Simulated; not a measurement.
Input (r2SCAN/def2-TZVP):

Input:
```yaml
crystal:
  periodic: [false, false, false]
  atoms:
    - {symbol: Zr, position_ang: [0.45549064, 0.30104354, -0.20346954]}
    - {symbol: O, position_ang: [-0.63069260, 1.35966071, -1.04649118]}
    - {symbol: Cl, position_ang: [-0.77494616, -1.34817808, 0.97121829]}
basis:
  gaussian:
    orbitals: def2-TZVP
hamiltonian:
  xc: {name: r2SCAN}
magnetization: {spin_polarized: true, initial_magnetization: 1}
relax: {f_tol: 0.003, max_steps: 100}
```

Output:

```
Functional definition: r2SCAN
integrals: 0.04 GiB planned
728 factors; their error is unknown
mean field: 0.39 GiB planned
mean field evaluation 1: about -15840.8399 eV, gradient 5.6e1 eV
mean field evaluation 2: about -15615.0782 eV, gradient 1.6e2 eV
mean field evaluation 4: about -15850.2756 eV, gradient 2.2e1 eV
mean field evaluation 8: about -15852.5613 eV, gradient 1.8e-1 eV
mean field evaluation 16: about -15852.5590 eV, gradient 5.7e-4 eV
mean field evaluation 32: about -15851.9324 eV, gradient 3.3e-3 eV
mean field -15852.55904061 eV, -582.5707994919 hartree, gradient 1.7e-5 eV, S^2 0.754975; 7 other end points of the search recorded, 0 dependent functions left out
the calculation of the forces begins
reference -15852.55906714 eV, -582.5708004668 hartree; 19, 18 occupied and 89, 90 virtual orbitals, 728 factors
relax step   1: F+E_penalty+E_count = -15852.55904061 eV  Δ(F+E_penalty+E_count) = +0.000e0 eV  max|allowed force component| = 1.214e-1 eV/Å  Δτ_max = 0.0000 Å  (193 SCF iters, accepted)
these checks for a lower state are left out or cut short: starts, cluster_reference, orbital_swaps, neighbouring_geometries, increment
integrals: 0.04 GiB planned
728 factors; their error is unknown
mean field: 0.39 GiB planned
mean field evaluation 64: about -15852.5592 eV, gradient 1.0e-1 eV
mean field -15852.55926181 eV, -582.5708076210 hartree, gradient 1.0e-5 eV, S^2 0.755082; 0 other end points of the search recorded, 0 dependent functions left out
the calculation of the forces begins
reference -15852.55928836 eV, -582.5708085968 hartree; 19, 18 occupied and 89, 90 virtual orbitals, 728 factors
relax step   2: F+E_penalty+E_count = -15852.55926181 eV  Δ(F+E_penalty+E_count) = -2.212e-4 eV  max|allowed force component| = 1.247e-1 eV/Å  Δτ_max = 0.0371 Å  (42 SCF iters, accepted)
these checks for a lower state are left out or cut short: starts, cluster_reference, orbital_swaps, neighbouring_geometries, increment
integrals: 0.04 GiB planned
728 factors; their error is unknown
mean field: 0.39 GiB planned
mean field -15852.56065604 eV, -582.5708588579 hartree, gradient 2.3e-5 eV, S^2 0.755019; 0 other end points of the search recorded, 0 dependent functions left out
the calculation of the forces begins
reference -15852.56068257 eV, -582.5708598330 hartree; 19, 18 occupied and 89, 90 virtual orbitals, 728 factors
relax step   3: F+E_penalty+E_count = -15852.56065604 eV  Δ(F+E_penalty+E_count) = -1.394e-3 eV  max|allowed force component| = 5.505e-2 eV/Å  Δτ_max = 0.0186 Å  (42 SCF iters, accepted)
these checks for a lower state are left out or cut short: starts, cluster_reference, orbital_swaps, neighbouring_geometries, increment
integrals: 0.04 GiB planned
728 factors; their error is unknown
mean field: 0.39 GiB planned
mean field -15852.56065657 eV, -582.5708588772 hartree, gradient 2.2e-5 eV, S^2 0.754990; 0 other end points of the search recorded, 0 dependent functions left out
the calculation of the forces begins
reference -15852.56068310 eV, -582.5708598522 hartree; 19, 18 occupied and 89, 90 virtual orbitals, 728 factors
relax step   4: F+E_penalty+E_count = -15852.56065657 eV  Δ(F+E_penalty+E_count) = -5.273e-7 eV  max|allowed force component| = 4.447e-2 eV/Å  Δτ_max = 0.0046 Å  (39 SCF iters, accepted)
these checks for a lower state are left out or cut short: starts, cluster_reference, orbital_swaps, neighbouring_geometries, increment
integrals: 0.04 GiB planned
728 factors; their error is unknown
mean field: 0.39 GiB planned
mean field -15852.56075530 eV, -582.5708625058 hartree, gradient 2.1e-5 eV, S^2 0.755003; 0 other end points of the search recorded, 0 dependent functions left out
the calculation of the forces begins
reference -15852.56078184 eV, -582.5708634808 hartree; 19, 18 occupied and 89, 90 virtual orbitals, 728 factors
relax step   5: F+E_penalty+E_count = -15852.56075530 eV  Δ(F+E_penalty+E_count) = -9.874e-5 eV  max|allowed force component| = 2.502e-3 eV/Å  Δτ_max = 0.0023 Å  (42 SCF iters, accepted)
integrals: 0.04 GiB planned
728 factors; their error is unknown
mean field: 0.39 GiB planned
mean field evaluation 96: about -15852.5631 eV, gradient 7.8e-2 eV
mean field evaluation 128: about -15851.9140 eV, gradient 4.0e-5 eV
mean field -15852.56075530 eV, -582.5708625058 hartree, gradient 2.0e-5 eV, S^2 0.755003; 6 other end points of the search recorded, 0 dependent functions left out
the calculation of the forces begins
reference -15852.56078184 eV, -582.5708634808 hartree; 19, 18 occupied and 89, 90 virtual orbitals, 728 factors
Total energy: -15852.56078184 eV, -582.5708634808 hartree
Atom 0 at     0.464123     0.299087    -0.201597 Å, force    -0.001861     0.002502    -0.001959 eV/Å
Atom 1 at    -0.637501     1.346561    -1.037020 Å, force     0.002176    -0.002230     0.001771 eV/Å
Atom 2 at    -0.776771    -1.333122     0.959875 Å, force    -0.000315    -0.000272     0.000189 eV/Å
Dipole moment:     1.075194     0.052319     0.011893 e Å
```

The spin state was set by rule; other spins were not relaxed.
